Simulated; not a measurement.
Consider the redistribution: `C[SiH2][Al]([F])[Cl]` + `O[AsH][SiH3]` → `C[SiH2][AsH]O` + `[F][Al]([SiH3])[Cl]`.

Computed with an electronic-structure code on PBE0-D4/def2-TZVP structures; ΔE is electronic, products minus reactants. CCSD(T)/CBS adds triple-zeta CCSD(T) − MP2 to the extrapolated MP2 energy (def2 sets, frozen cores). DFT in def2-TZVPP. For As outer-core shells are correlated without core-valence functions, which leaves a few kJ/mol of doubt a bond. Scalar relativity is left out up to krypton. One conformer a species, not always the lowest.

```json
{"level": "PBE0-D4", "ΔE (kJ/mol)": "-6.7"}
{"level": "r2SCAN", "ΔE (kJ/mol)": "-6.8"}
```

Problem. What does CCSD(T)/CBS give? (An estimate is asked.)

Solution. The program gave: -7.8 kJ/mol. The listed levels differ from it by 1.1, 1.0 kJ/mol.

Largest T1 diagnostic among the species: 0.012.

CCSD(T)/CBS has its own doubt, a few kJ/mol and more with outer-core shells, so smaller differences from it don't rank the levels.

Wall-clock times of runs on species here (7 to 11 atoms): PBE0-D4/def2-TZVPP single point (4 runs), 3.3 to 4.5 s each; CCSD(T)/def2-TZVPP single point (4 runs), 23 s to 3.1 min each. They ran on 2 to 4 threads of Arm Neoverse V1 (where recorded). Some hosts were shared, and the program was a development build.
